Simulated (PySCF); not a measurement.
**Ionisation energy of No⁸³⁺ by level of theory**

No⁸³⁺ [Ar] 3d1 (2D) → No⁸⁴⁺ [Ar] (1S), as a difference of total energies. Calculation: PySCF 2.14, in an even-tempered Gaussian basis (16 s from 31 bohr⁻², ratio 2.5; 13 p from 40 bohr⁻², ratio 2.5; 7 d from 40 bohr⁻², ratio 2.5; 4 f from 140 bohr⁻², ratio 2.7; 3 g from 210 bohr⁻², ratio 2.7); the spin-free X2C one-electron Hamiltonian (Gaussian nucleus). Correlated levels: outer shells: [Ne] frozen; virtual orbitals above 40 to 60 times the deepest correlated orbital energy dropped. The calculations carry no spin-orbit coupling.

| method | ionisation energy (eV) |
| --- | --- |
| UHF | 11641.9 |
| LDA | 11640.9 |
| PBE | 11644.1 |
| PBE0 | 11644.0 |
| r2SCAN | 11645.2 |
| PBEsol | 11642.1 |
| B97-3 | 11643.5 |
| MP2 (outer shells) | 11641.8 |
| SCS-MP2 (outer shells) | 11641.8 |

A first-order spin-orbit estimate (lowest level to lowest level, LS coupling) adds 202.4 eV.

Breit and QED terms and the two-electron picture change are absent.

First order in ζ underestimates the shift of j = l − 1/2 levels at high Z.

For comparison: 11840 ± 190 eV (theoretical estimate listed by NIST; NIST Atomic Spectra Database, ionization energies).
